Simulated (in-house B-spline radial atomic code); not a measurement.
Cu¹⁹⁺. Computed with a B-spline radial atomic code. Model: all-electron spherical atom, spin shells full or empty, radial basis limit, no spin-orbit coupling: exact exchange with a local potential (Slater, KLI or optimised effective potential, whose far tail is KLI's), no correlation.

Exchange potential has not reached -1/r at the last radius.

The run also made RPA and GW results, which its time includes.

The Slater potential averages the orbital exchange potentials with the orbital densities as weights, KLI adds orbital constants, and the optimised effective potential minimises the exact-exchange energy among local potentials. So their energies lie above Hartree-Fock in the order OEP, KLI, Slater. All fall off as −1/r, unlike LDA and GGA exchange.

Command:
```bash
python run_gw.py task.json out
```
Settings (lengths in bohr, energies in hartree):
```
Z                      29
electrons              10
configuration          [He] 2s2 2p6
hamiltonian            nr
method                 slater
lmax                   9
spin_polarised         False
box_radius             4.23
intervals              63
```

Run time, properties included: 0.9 s on 1 thread of Arm Neoverse V1, on a shared host.

Given: hamiltonian non-relativistic; mean-field start Slater potential.

Computed: energy above Hartree-Fock 39.568 millihartree; virial ratio -E/T less 1 -0.007642.

| radius (bohr) | r times exchange potential (hartree bohr) |
| --- | --- |
| 0.00172 | -0.050943 |
| 0.00204 | -0.060382 |
| 0.0024 | -0.070979 |
| 0.00284 | -0.083892 |
| 0.00335 | -0.098798 |
| 0.00396 | -0.11653 |
| 0.00468 | -0.13731 |
| 0.00552 | -0.16131 |
| 0.00652 | -0.18951 |
| 0.0077 | -0.22219 |
| 0.0091 | -0.26005 |
| 0.0107 | -0.30202 |
| 0.0127 | -0.35235 |
| 0.015 | -0.40717 |
| 0.0177 | -0.46721 |
| 0.0209 | -0.53227 |
| 0.0247 | -0.60104 |
| 0.0291 | -0.66962 |
| 0.0344 | -0.73754 |
| 0.0406 | -0.79841 |
| 0.048 | -0.8479 |
| 0.0567 | -0.87891 |
| 0.0669 | -0.8882 |
| 0.0791 | -0.88441 |
| 0.0934 | -0.89536 |
| 0.11 | -0.94774 |
| 0.13 | -1.0444 |
| 0.154 | -1.164 |
| 0.182 | ? |
| 0.214 | -1.3597 |
| 0.253 | -1.4062 |
| 0.299 | ? |
| 0.353 | -1.3821 |
| 0.417 | -1.3349 |
| 0.493 | -1.2826 |
| 0.582 | -1.2343 |
| 0.687 | -1.193 |

(1) What belongs in the row 0.182?

(2) What belongs in the row 0.299?

```tsv
occupied	level (hartree)	Hartree-Fock level (hartree)
1s	-354.83	-356.67
2s	-66.951	-67.114
2p	-62.625	-62.173
```

```json
{"empty": "3s", "level (hartree)": "-26.669"}
{"empty": "3p", "level (hartree)": "-25.334"}
{"empty": "3d", "level (hartree)": "?"}
{"empty": "4s", "level (hartree)": "-14.287"}
{"empty": "4p", "level (hartree)": "-13.741"}
{"empty": "4d", "level (hartree)": "-13.031"}
{"empty": "4f", "level (hartree)": "-12.754"}
```

(3) What belongs in the row 3d?

Answers

(1) r times exchange potential (hartree bohr): -1.2765.

(2) r times exchange potential (hartree bohr): -1.4107.

(3) level (hartree): -23.475.

The highest level, 2p, differs from Hartree-Fock by -12 eV and the deepest, 1s, by +49.8 eV: the Slater potential lacks the response part and is deeper than the optimised one throughout, so the top level comes too deep.
